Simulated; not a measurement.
C6H15NSi (`C=CN([SiH3])C(C)(C)C`), relaxed with RKS PBE-D4/def2-SVP from a rough embedded geometry. The force threshold is 0.03 eV/Å; the program also tests the step.

The species carries charge 0 and has multiplicity 1.

Start:

```xyz
23

C     1.130   -2.901    0.051
C     0.874   -1.603   -0.268
N     0.015   -0.664    0.308
Si   -1.436   -1.136    1.316
C     0.011    0.760   -0.196
C    -0.638    0.854   -1.598
C     1.450    1.270   -0.300
C    -0.738    1.814    0.720
H     1.879   -3.390   -0.516
H     0.724   -3.340    0.923
H     1.400   -1.202   -1.156
H    -1.387   -2.569    1.572
H    -1.220   -0.344    2.603
H    -2.588   -0.721    0.578
H    -1.681    0.518   -1.592
H    -0.621    1.897   -2.004
H    -0.137    0.212   -2.307
H     2.003    1.153    0.650
H     1.516    2.338   -0.556
H     2.085    0.799   -1.081
H    -0.522    2.838    0.341
H    -0.316    1.747    1.719
H    -1.804    1.669    0.793
```

| step | energy (eV) | largest force (eV/Å) | largest move (Å) |
| --- | --- | --- | --- |
| 1 | -15810.8357 | 2.737 | 0.000 |
| 2 | -15811.2473 | 0.890 | 0.193 |
| 3 | -15811.3090 | 0.351 | 0.073 |
| 4 (rejected) | -15811.2653 | 1.007 | 0.200 |
| 5 | -15811.3265 | 0.111 | 0.069 |
| 6 | -15811.3312 | 0.084 | 0.100 |
| 7 | -15811.3374 | 0.142 | 0.125 |
| 8 | -15811.3420 | 0.158 | 0.110 |
| 9 | -15811.3458 | 0.131 | 0.073 |
| 10 | -15811.3482 | 0.065 | 0.071 |
| 11 | -15811.3493 | 0.054 | 0.061 |
| 12 | -15811.3498 | 0.028 | 0.015 |

End:

```xyz
23

C     1.230   -2.691    0.244
C     0.798   -1.541   -0.323
N    -0.089   -0.603    0.219
Si   -1.390   -1.149    1.297
C     0.020    0.807   -0.276
C    -0.615    0.919   -1.676
C     1.501    1.234   -0.318
C    -0.708    1.751    0.699
H     1.868   -3.375   -0.334
H     0.955   -2.993    1.267
H     1.154   -1.299   -1.342
H    -1.518   -2.630    1.117
H    -1.146   -0.842    2.753
H    -2.696   -0.497    0.925
H    -1.689    0.648   -1.639
H    -0.531    1.951   -2.073
H    -0.117    0.240   -2.397
H     1.969    1.106    0.679
H     1.581    2.301   -0.608
H     2.089    0.645   -1.047
H    -0.590    2.800    0.363
H    -0.284    1.673    1.721
H    -1.795    1.545    0.748
```

It took 13 s on 4 threads of an AMD EPYC 7R13 on a shared host and a share of an NVIDIA H100 80 GB, with 0.86 GiB of host memory at the peak.
